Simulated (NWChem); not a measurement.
Molecule: CH6ClGaO; SMILES of its parts OC.[GaH2][Cl]

```xyz
10

Ga     0.8227    -0.3471     0.0524
H      1.3077    -0.1183     1.5280
H      1.7343    -0.5027    -1.2118
Cl    -1.1277    -1.3547    -0.0617
C     -1.0797     2.1242     0.2591
O      0.0648     1.5842    -0.3936
H     -0.8239     2.5226     1.2536
H     -1.7878     1.2935     0.3691
H     -1.5327     2.9113    -0.3614
H      0.7274     2.2651    -0.5596
```
Atoms are numbered in this order, from 1.

Computed with NWChem. Structure relaxed at the PBE0/def2-SVP level. Total energies compare along this basis series because the functional is fixed.

```csv
level,basis functions,energy (Ha),highest occupied level (eV),orbital gap (eV),dipole (D)
PBE0/pcseg-1,103,-2501.2409,-7.72,7.45,5.63
PBE0/aug-pcseg-1,163,-2501.2512,-7.71,6.81,5.36
PBE0/pcseg-2,221,-2501.6095,-7.68,7.07,5.43
PBE0/STO-3G,43,-2472.4083,-0.90,3.95,6.68
PBE0/def2-SVP,108,-2501.0255,-7.47,7.49,5.41
```
